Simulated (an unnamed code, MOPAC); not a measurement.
Species: C5H11O, net charge 0, doublet state. SMILES: C[C](C)CCO

Atoms: C1, C2, C3, C4, C5, O6, H7, H8, H9, H10, H11, H12, H13, H14, H15, H16, H17. Bonds: C1-C2, C1-H7, C1-H8, C1-H9, C2-C3, C2-C4, C3-H10, C3-H11, C3-H12, C4-C5, C4-H13, C4-H14, C5-O6, C5-H15, C5-H16, O6-H17.

Bond lengths (Å) and angles (degrees) optimised at PM7 with MOPAC; MNDO with MOPAC; HF/STO-3G with the unnamed code; HF/3-21G with the unnamed code; PBE/6-31G* with the unnamed code; B3LYP/6-31G* with the unnamed code, each started from the B3LYP-D3(BJ)/def2-TZVP structure (unnamed code) of the last column. A row stands for all coordinates that are equal there; 13 of 26 kinds are shown. 6-31G* holds six Cartesian d functions. No wavenumbers were computed at MNDO, HF/STO-3G, PBE/6-31G*, so these may be saddle points.

```
coordinate             PM7            MNDO  HF/STO-3G  HF/3-21G  PBE/6-31G*  B3LYP/6-31G*  B3LYP-D3(BJ)/def2-TZVP
----------  --------------  --------------  ---------  --------  ----------  ------------  ----------------------
C1-C2                1.473           1.496      1.524     1.511       1.498         1.498                   1.490
C1-H7       1.102 to 1.111  1.112 to 1.115      1.088     1.085       1.107         1.099                   1.094
C1-H8                1.100           1.109      1.086     1.085       1.105         1.097                   1.092
C1-H9       1.098 to 1.101           1.111      1.090     1.091       1.115         1.106                   1.102
C2-C4                1.476           1.504      1.527     1.509       1.501         1.501                   1.493
C4-C5                1.537           1.553      1.552     1.535       1.541         1.538                   1.530
C5-O6                1.421           1.397      1.436     1.444       1.429         1.424                   1.426
C5-H15               1.103           1.123      1.097     1.085       1.112         1.102                   1.097
C1-C2-C3             119.9           118.9      117.8     117.5       118.6         118.4                   118.4
C1-C2-C4    119.6 to 120.4           120.5      118.8     119.0       119.9         120.0                   119.6
C2-C4-C5             109.8           112.9      113.2     112.3       113.9         114.0                   113.1
C4-C5-O6             104.5           109.5      108.0     106.1       107.6         107.6                   108.0
C2-C1-H7             110.9           110.3      110.6     110.9       111.6         111.5                   111.5
```

A range marks coordinates that this level makes unequal.

Mean signed difference of all 16 bond lengths from B3LYP-D3(BJ)/def2-TZVP: PM7 0.002 Å, MNDO 0.011 Å, HF/STO-3G 0.006 Å, HF/3-21G -0.001 Å, PBE/6-31G* 0.012 Å, B3LYP/6-31G* 0.005 Å.
